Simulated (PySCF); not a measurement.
Cost of one run: shielding job, `ClC1=COC[Se]1`.

Method: GIAO PBE0/pcSseg-1 NMR shielding, non-relativistic, gas phase (PySCF 2.14.0, density-fitted response routines). Geometry: GFN2-xTB. Work: shieldings, ring-centre shieldings, charges and field gradients, density and orbital grids written, density fitting. The input is one job of a driver script: a line of settings, then coordinates in Å.

Command:
```bash
OMP_NUM_THREADS=1 python probes_run.py task.json out
```

Input:
```
{"job": {"kind": "nmr", "xc": "PBE0", "basis": "pcSseg-1"}, "charge": 0, "multiplicity": 1}
Cl     2.662401    -1.331919    -0.171187
C      1.121888    -0.617075    -0.139043
C      0.856330     0.686211    -0.088330
O     -0.436110     1.100389    -0.095294
C     -1.361968     0.073086     0.126390
Se    -0.480019    -1.689919    -0.177932
H      1.575946     1.486495    -0.090903
H     -2.207439     0.198694    -0.555105
H     -1.717467     0.100031     1.166225
```

Hardware: one thread of an Intel Xeon at 2.50 GHz, shared host. PySCF's memory limit was set to 1280 MB.

Problem. How large is the basis?

Solution. 148 functions for 80 electrons, with 860 fitting functions; the fitted three-index integrals, 860 × 148 × 149/2 numbers of 8 bytes, come to 72 MiB.

Problem. How long does the run take?

Solution. About 56 s. The SCF took 12 cycles.

Problem. Estimate the peak memory.

Solution. About 0.74 GiB. Peak memory is the resident size of the whole Python process, interpreter and libraries included.

The SCF part of the output:
```
coarse grid: 41784 points
cycle   1  E = -3052.0487288610  dE =  2.710e-02  |g| = 8.035e-01  |ddm| = 3.276e+00
cycle   2  E = -3051.9774613987  dE =  7.127e-02  |g| = 8.681e-01  |ddm| = 8.965e-01
cycle   3  E = -3052.0779759146  dE = -1.005e-01  |g| = 3.247e-01  |ddm| = 8.398e-01
cycle   4  E = -3052.0985920187  dE = -2.062e-02  |g| = 8.127e-02  |ddm| = 3.130e-01
cycle   5  E = -3052.0999555015  dE = -1.363e-03  |g| = 2.647e-02  |ddm| = 8.665e-02
cycle   6  E = -3052.1001105051  dE = -1.550e-04  |g| = 5.037e-03  |ddm| = 2.226e-02
cycle   7  E = -3052.1001141788  dE = -3.674e-06  |g| = 1.137e-03  |ddm| = 5.745e-03
final grid: 85768 points
cycle   8  E = -3052.1001437219  dE =  1.253e-07  |g| = 1.429e-03  |ddm| = 3.108e-03
cycle   9  E = -3052.1001433016  dE =  4.203e-07  |g| = 1.976e-03  |ddm| = 3.491e-03
cycle  10  E = -3052.1001441784  dE = -8.768e-07  |g| = 2.902e-04  |ddm| = 1.944e-03
cycle  11  E = -3052.1001441979  dE = -1.946e-08  |g| = 4.011e-05  |ddm| = 2.793e-04
cycle  12  E = -3052.1001441982  dE = -3.797e-10  |g| = 2.004e-05  |ddm| = 6.661e-05
converged SCF energy = -3052.1001441982
```

On the final grid dE counts from the start density on that grid.

Other jobs ran on the host; a repeat could differ by tens of per cent or more.
